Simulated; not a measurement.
**Ligand exchange: SiH2(CH3)(OH) + C3H9BO → SiH(CH3)(OH)2 + C3H9B**

Species: SiH2(CH3)(OH), singlet; C3H9BO `CC(C)BO`, singlet; SiH(CH3)(OH)2, singlet; C3H9B `BC(C)C`, singlet. The partners trade H for OH: Si–H and B–OH bonds give way to Si–OH and B–H.

Shapes, held fixed at every level: PBE0-D4/def2-TZVP. Flexible molecules stand in one conformer, not always the lowest. Programs: an electronic-structure code. The zero-point and thermal change to 298 K, harmonic and unscaled (PBE0-D4/def2-TZVP), is -4.2 kJ/mol.

| level | kind | ΔH(298 K) (kJ/mol) | less CCSD(T)/CBS estimate | core time (sum over the molecules) |
| --- | --- | --- | --- | --- |
| HF/def2-TZVPP | Hartree–Fock | +16.3 | -6.4 | – |
| SPW92/def2-TZVPP | LDA | +35.4 | +12.7 | 17 s |
| BHLYP-D4/def2-TZVPP | global hybrid | +20.7 | -2.0 | 44 s |
| r2SCAN0-D4/def2-TZVPP | global hybrid | +22.7 | 0.0 | 59 s |
| CCSD(T)/def2-SVP | coupled cluster or CI | +58.2 | +35.5 | 70 s |
| CCSD/def2-TZVPP | coupled cluster or CI | +23.9 | +1.2 | – |
| CCSD(T)/CBS estimate | coupled cluster or CI | +22.7 | 0.0 | 44 min |

The highest level, CCSD(T)/CBS estimate, gives ΔH(298 K) = +22.7 kJ/mol; the levels span +16.3 to +58.2. The column of differences is taken from that level and isn't an error. No measured value is set beside it here. The CBS estimate extrapolates MP2 from def2-TZVPP and def2-QZVPP and adds CCSD(T) − MP2 in the triple-zeta set, cores frozen. Core time is wall time times threads, on shared x86 and Arm servers, and rough.

Cost: 24 of the runs behind this (inputs of 9 to 14 atoms) took 0.9 s to 6.8 min of wall time each (median 6 s), on 2 to 4 threads of Arm Neoverse V1 (where recorded). Among them: BHLYP-D4/def2-TZVPP single point (4 runs), 2 to 6.5 s each; PBE0-D4/def2-TZVP vibrational analysis (4 runs), 1.9 to 5.3 min each. The times give a sense of scale, and aren't a controlled comparison. Some hosts were shared with other jobs. The program was a development build.
